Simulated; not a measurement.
Reactions of `CC1(F)C=C1[SiH3]`.

Calculated with an electronic-structure code (gas phase, PBE0-D4/def2-TZVP geometries, no zero-point term in ΔE). CBS: MP2 limit from def2 TZ/QZ plus the TZ coupled-cluster correction, frozen cores. Functionals use def2-TZVPP. B3LYP here is the variant with VWN-RPA as its local correlation; programs differ in this. def2 core potentials past Kr. For Br, Sn outer-core shells are correlated without core-valence functions, which leaves a few kJ/mol of doubt a bond. Scalar relativity is left out up to krypton. One conformer a species, not always the lowest.

```json
{"reaction": "`CC1(F)C=C1[SiH3]` → `C=C1C[SiH]1CF`", "CCSD(T)/CBS(def2) (kJ/mol)": "0"}
{"reaction": "`CC1(F)C=C1[SiH3]` + `CC(=N)Cl` → `C/C(Cl)=N\\[SiH3]` + `CC1(F)C=C1`", "CCSD(T)/CBS(def2) (kJ/mol)": "?"}
{"reaction": "`CC1(F)C=C1[SiH3]` + `[OH][SnH2][Br]` → `C[O][SnH2][Br]` + `FC1C=C1[SiH3]`", "CCSD(T)/CBS(def2) (kJ/mol)": "74"}
{"reaction": "`CC1(F)C=C1[SiH3]` + `O[SiH](Br)O[SiH3]` → `[SiH3]O[SiH](Br)O[SiH3]` + `CC1(F)C=C1`", "CCSD(T)/CBS(def2) (kJ/mol)": "-82"}
{"reaction": "`CC1(F)C=C1[SiH3]` + `FCS` → `FCS[SiH3]` + `CC1(F)C=C1`", "CCSD(T)/CBS(def2) (kJ/mol)": "-29"}
```

Task: Fill in the missing values. (Best estimate.)

Result: The calculation gave: `CC1(F)C=C1[SiH3]` + `CC(=N)Cl` → `C/C(Cl)=N\[SiH3]` + `CC1(F)C=C1`: -7.2 kJ/mol.

Largest T1 diagnostic: 0.012, for `C/C(Cl)=N\[SiH3]`.

Wall-clock times of runs on species here (6 to 13 atoms): PBE0-D4/def2-TZVPP single point (12 runs), 1.4 to 4.8 s each on 2 to 4 threads, plus one NVIDIA H100 GPU for one of the runs; PBE0-D4/def2-TZVP vibrational analysis (8 runs), 38 s to 3.4 min each on 2 to 4 threads. They ran on various AMD EPYC, Arm Neoverse and Intel Xeon processors (where recorded). Some hosts and some GPUs were shared, so the times are rough. The program was a development build.
